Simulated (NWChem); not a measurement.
```csv
,SMILES,formula,geometry optimised at
A,C#CB(Cl)Cl,C2HBCl2,PBE0/def2-SVP
B,N[SiH2][SiH2]N,Si2N2H8,PBE0/def2-SVP
C,[NH2][Zr]([NH2])([F])[F],ZrN2H4F2,PBE0/def2-SVP
D,[NH2][Ta]([NH2])(=[O])[F],TaN2H4OF,PBE0/def2-SVP
```

Problem. Rank by dipole moment, lowest first, as NWChem gives it at LRC-wPBEh/def2-SVP; def2 core potentials past Kr. Flexible species stand in one conformer each, which need not be the lowest.

Solution. A (1.64 D), B (2.12 D), C (2.87 D), D (4.41 D)
